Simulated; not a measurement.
A geometry optimisation was started from the structure below. InHF, start shape: linear.

```xyz
3

In     0.0000     0.0000     0.0849
H      0.0000     0.0000     1.7790
F      0.0000     0.0000    -1.8639
```
Charge 0, spin multiplicity 2.

Calculation: frozen-core CCSD(T)/def2-TZVP with def2 ECPs, unrestricted as run.

After 6 energy evaluations the energy has fallen by 27.47 kJ/mol and the intended bonds are there, in a shape that is linear. The end point (C∞v): saddle of order 2, 436i, 436i cm⁻¹. The lowest imaginary mode moves mainly H2. The symmetry of the start probably held the run here.
Followed downhill from there, the structure relaxes by a further 71.2 kJ/mol and now the bonds are those of the previous point, in a shape that is bent, 113° (now against before: H–In 1.77 against 2.05 Å; sorted bond angles differing by up to 67°, perhaps another electronic state). The end point (Cs): minimum.

Final geometry:
```xyz
3

In     0.0000     0.6102     0.1088
H      0.0000    -0.4800     1.5040
F      0.0000    -0.3376    -1.6127
```

At the end point <S²> of the reference = 0.77. Frozen orbitals beyond the core potentials: 5. Spin–orbit coupling is left out, which matters for heavy atoms. Bonds are judged by distance (1.2 times the sum of covalent radii, 1.32 for bridging hydrogen, 1.5 where pieces are held stiffly; atoms across a flat four-ring of two O, N, S or halogen bridges, and doubly bridged s-block atoms, are not joined).
